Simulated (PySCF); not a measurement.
Structure problem from calculated spectra and properties.

Formula: CH8F2Si3.

| Quantity | Value |
| --- | --- |
| 1H NMR | chemical shifts (computed TMS as zero) by class: 5.70 (1 H), 5.67 (1 H), 3.61 (3 H), 0.74 (3 H) ppm [GIAO PBE0/pcSseg-1] |
| Polarisability | 97.2 au [PBE0/def2-SVPD] |
| Triplet | lowest triplet excitation (Tamm–Dancoff): 4.63 eV [TDA PBE0/def2-SVPD] |
| UV, strongest line | among the 8 lowest singlet transitions: S3 at 6.42 eV (193 nm, f = 0.102) [TDDFT PBE0/def2-SVPD] |
| Dipole | 1.18 D [PBE0/def2-SVPD] |
| 13C NMR | chemical shifts (computed TMS as zero) by class: 5.0 (1 C) ppm [GIAO PBE0/pcSseg-1] |
| UV, first state | lowest singlet excitation: 5.46 eV (227 nm, f = 0.095) [TDDFT PBE0/def2-SVPD] |
| Rotational structure | rotational constants A, B, C: 1.981, 1.170, 0.970 GHz [GFN2-xTB] |

Electronic properties: PySCF, gas phase, density fitting. Levels stand in brackets. One conformer (not necessarily the lowest) at the GFN2-xTB geometry, without solvent, vibrations or thermal averaging. NMR classes are plain means over equivalent atoms (diastereotopic ones count apart unless rotation or inversion swaps them), as if these changed places fast.

Question: Give a SMILES that accounts for the data.

Answer: Numbering: `[CH3:1][Si@:2]([F:3])([SiH3:4])[SiH2:5][F:6]`. Its formula, CH8F2Si3, gives 0 degrees of unsaturation, so no ring and no π bond. The one carbon: Si-methyl carbon [C1] (5.0 ppm). Hydrogen classes from least to most shielded: 1 H on a fluorine-bound silicon, Si5 (5.70 ppm), 1 H on a fluorine-bound silicon, Si5 (5.67 ppm), 3 H on an SiH3 silicon, Si4 (3.61 ppm), 3 H on an Si-methyl carbon, C1 (0.74 ppm, a mean of values up to 0.9 ppm apart in this geometry). S1 is mainly HOMO→LUMO (weight 0.95); the largest Löwdin shares of the orbital it empties are 0.26 on a fluorine-bound silicon, 0.20 on a fluorine-bound silicon, 0.18 on the SiH3 silicon and 0.09 on a silicon-bound fluorine, of the orbital it fills 0.28 on each of 2 atoms of one kind (fluorine-bound silicon), 0.13 on the SiH3 silicon and 0.06 on an Si–H hydrogen. The optimised geometry has point group C1 and is an asymmetric top. Structure: `C[Si@](F)([SiH3])[SiH2]F`. Computed isomers that give other values at the same levels: `F[SiH2]C[SiH2][SiH2]F` (13C chemical shifts (computed TMS as zero) by class: -6.8 (1 C) ppm); `FC(F)[SiH]([SiH3])[SiH3]` (13C chemical shifts (computed TMS as zero) by class: 129.7 (1 C) ppm); `F[SiH](F)C[SiH2][SiH3]` (13C chemical shifts (computed TMS as zero) by class: -3.3 (1 C) ppm). The assignments are read from this structure; whether some other isomer fits the data as well wasn't checked. The mirror image fits equally.

Shape of the structure used: `[CH3:1][Si@:2]([F:3])([SiH3:4])[SiH2:5][F:6]`: C1–Si2–Si5–F6 86°.

Wall time of the runs with 14 atoms in the input: PBE0/pcSseg-1 NMR shielding (4 runs), 19 to 35 s each; TDDFT PBE0/def2-SVPD, 32 s. They ran on one thread of Arm Neoverse N1 or Arm Neoverse V2. This isn't a like-for-like benchmark. The hosts were shared with other jobs, which can slow a run.
